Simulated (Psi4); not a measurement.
CdI2 (SMILES [I][Cd][I]), singlet, at a GFN2-xTB geometry (such geometries of metal compounds can be far from the true shape) (all electrons, no relativity).

Psi4 was given this input:
```
memory 2 GB

molecule {
0 1
  Cd   -0.45271074    0.22026185    0.31313575
  I     0.02097574    1.79846839   -1.74306259
  I     0.38902644   -1.99795082    1.45946794
}

set basis 3-21g
set scf_type pk

energy('svwn')
print_variables()
```

What does this run give for the number of basis functions, nuclear repulsion energy?


```yaml
number_of_basis_functions: 105
nuclear_repulsion_energy: 1320.2770 Eh
```
